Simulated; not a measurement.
CH6FNSi can be A, `CN[SiH2]F`, or B, `NC[SiH2]F`.

Computed with an electronic-structure code on PBE0-D4/def2-TZVP structures; ΔE is electronic, products minus reactants. CCSD(T)/CBS adds triple-zeta CCSD(T) − MP2 to the extrapolated MP2 energy (def2 sets, frozen cores). Functionals use def2-TZVPP. B3LYP here is the variant with VWN-RPA as its local correlation; programs differ in this. Each species was taken in one conformer, which may not be the lowest.

Which is lower in electronic energy at CCSD(T)/CBS, and by how much? (Best estimate.)

Computed: A, by 81.7 kJ/mol.

Give E(B) − E(A) in kJ/mol with r2SCAN-D4, CCSD/def2-TZVPP, HF/def2-TZVPP, ωB97M-V, B3LYP, B3LYP-D4, MP2/def2-TZVPP. (Estimate.)

Computed: r2SCAN-D4 81.0, CCSD/def2-TZVPP 82.4, HF/def2-TZVPP 88.8, ωB97M-V 80.4, B3LYP 82.7, B3LYP-D4 83.0, MP2/def2-TZVPP 84.2. None reverses the order clearly.

Does the order hold for the free energy at 298.15 K (harmonic terms from PBE0-D4)? (An estimate is asked.)

The program gave: Yes: G(B) − G(A) = +80.9 kJ/mol, for one conformer each.

Largest T1 diagnostic: 0.011.

Leaving LDA and LC-ωPBE aside and taking each functional with its dispersion term where it has one, the values, not all of them listed here, spread over 10.8 kJ/mol, from revPBE-D4 to BHLYP-D4. LDA lies +3.6 kJ/mol from PBE without D4. From BLYP to BHLYP (50 % exact exchange), in def2-TZVPP and without D4, E(B) − E(A) moves by +5.2 kJ/mol.

Wall-clock times of runs on species here (10 atoms): revPBE-D4/def2-TZVPP single point (2 runs), 2.5 to 2.6 s each; BHLYP-D4/def2-TZVPP single point (2 runs), 3.7 to 3.9 s each; B97M-V/def2-TZVPP single point (2 runs), 9 to 12 s each; PBE0-D4/def2-TZVP vibrational analysis (2 runs), 2.5 to 3.2 min each. They ran on 2 threads of AMD EPYC 7R13 or Arm Neoverse V1. The hosts were shared, so the times are rough. The program was a development build.
